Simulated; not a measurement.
The einsteinium ion Es+, 98 electrons, occupied as [Rn] 5f9.5 7s1 7p1.5 (fractional occupations, a model configuration).

All-electron calculation, scalar-relativistic Kohn-Sham, r2SCAN, spin-unpolarised, spherical densities, finite nucleus; meta-GGA in the generalised Kohn-Sham scheme; Fermi nuclear charge, rms radius 5.85 fm (estimated from 0.836 A^(1/3) + 0.57 fm). Program: a radial shooting solver on a logarithmic mesh with Libxc functionals.

Energy parts (eV):
part                       energy
total                  -919682.19
kinetic                1117717.93
electron-nucleus      -2359646.54
Hartree                 336922.13
exchange-correlation    -14675.71

Orbitals (lengths in bohr, moments of r in powers of bohr; r(max) is where P^2 peaks):
orbital  occ.  eigenvalue (eV)    r(max)
1s          2        -139155.9  0.007063
2s          2        -26834.92   0.04295
2p          6        -21671.87   0.03756
3s          2        -6962.478    0.1222
3p          6        -5549.147    0.1268
3d         10        -4455.374    0.1042
4s          2        -1870.736    0.2712
4p          6        -1409.193    0.2933
4d         10        -990.3663    0.2959
4f         14        -564.8070    0.2540
5s          2        -444.0008    0.5544
5p          6        -297.1847    0.6190
5d         10        -153.9540    0.6895
5f        9.5         -22.8107    0.8365
6s          2         -76.8057     1.159
6p          6         -41.1791     1.392
7s          1         -12.9012     2.897
7p        1.5          -7.4213     3.811

The highest occupied level is 7p at -7.421 eV. Summed over all electrons, <r^2> = 90.03 bohr^2, which gives a Langevin (diamagnetic) susceptibility term of -71.3 x 10^-6 cm^3/mol. The electron density at the nucleus is 1.255e+07 e/bohr^3 (large components only).

The run behind this needed 0.18 s of wall time on one thread (processor not recorded).
